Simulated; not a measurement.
Reactions of `O[SiH2][SiH](O)S`.

Gas-phase electronic energies from the program, PBE0-D4/def2-TZVP geometries. CCSD(T)/CBS is the MP2 limit (def2-TZVPP, def2-QZVPP) plus CCSD(T) − MP2 in def2-TZVPP, frozen cores. This one scheme is used for every species, atoms too. DFT in def2-TZVPP. B3LYP here is the variant with VWN-RPA as its local correlation; programs differ in this. No spin–orbit coupling; open shells (•) take unrestricted orbitals. Spin–orbit coupling would lower the free atoms: a little for O, S, Si. Bonds to Ge are less sure, by a few kJ/mol each and by 10 to 20 or more in all where they break to atoms, as the def2 sets lack core-valence functions. Scalar relativity is left out up to krypton. One conformer a species, not always the lowest.

```tsv
reaction	B3LYP-D4 (kJ/mol)	ωB97X-V (kJ/mol)	CCSD(T)/CBS(def2) (kJ/mol)
`O[SiH2][SiH](O)S` + SiH₄ → `O[SiH2][SiH]([SiH3])S` + H₂O	91	91	85
`O[SiH2][SiH](O)S` + H₂ → `O[SiH3]` + `O[SiH2]S`	-23	-27	-27
`O[SiH2][SiH](O)S` + `BN` → `BN[SiH2]O` + `O[SiH2]S`	-61	-64	-70
`O[SiH2][SiH](O)S` + NH₃ → `N[SiH](O)S` + `O[SiH3]`	-68	-71	-73
`O[SiH2][SiH](O)S` + `N[SiH3]` → `N[SiH2][SiH](O)S` + `O[SiH3]`	0	0	-1
`O[SiH2][SiH](O)S` + CH₃OH → `CO[SiH](O)S` + `O[SiH3]`	-116	-118	-120
`O[SiH2][SiH](O)S` + H₂ → `O[SiH2][SiH2]S` + H₂O	77	75	73
`O[SiH2][SiH](O)S` + `[NH2][GeH2][OH]` → `O[SiH2][NH][GeH2][OH]` + `O[SiH2]S`	-94	-95	-99
`O[SiH2][SiH](O)S` + `CO[SiH2]S` → `CO[SiH2]S[SiH2]O` + `O[SiH2]S`	-95	-96	-101
`O[SiH2][SiH](O)S` → 6 H• + 2 O• + S• + 2 Si•	3719	3764	3759
```

Largest T1 diagnostic: 0.013, for `O[SiH2][SiH]([SiH3])S`.

Wall-clock times of runs on species here (2 to 14 atoms): PBE0-D4/def2-TZVPP single point (20 runs), 0.05 to 6 s each on 2 to 4 threads, plus one NVIDIA H100 GPU for 2 of the runs; PBE0-D4/def2-TZVP vibrational analysis (14 runs), 0.15 s to 2.7 min each on 2 to 4 threads, plus one NVIDIA H100 GPU for one of the runs. They ran on various AMD EPYC and Arm Neoverse processors (where recorded). Some hosts and some GPUs were shared, so the times are rough. The program was a development build.
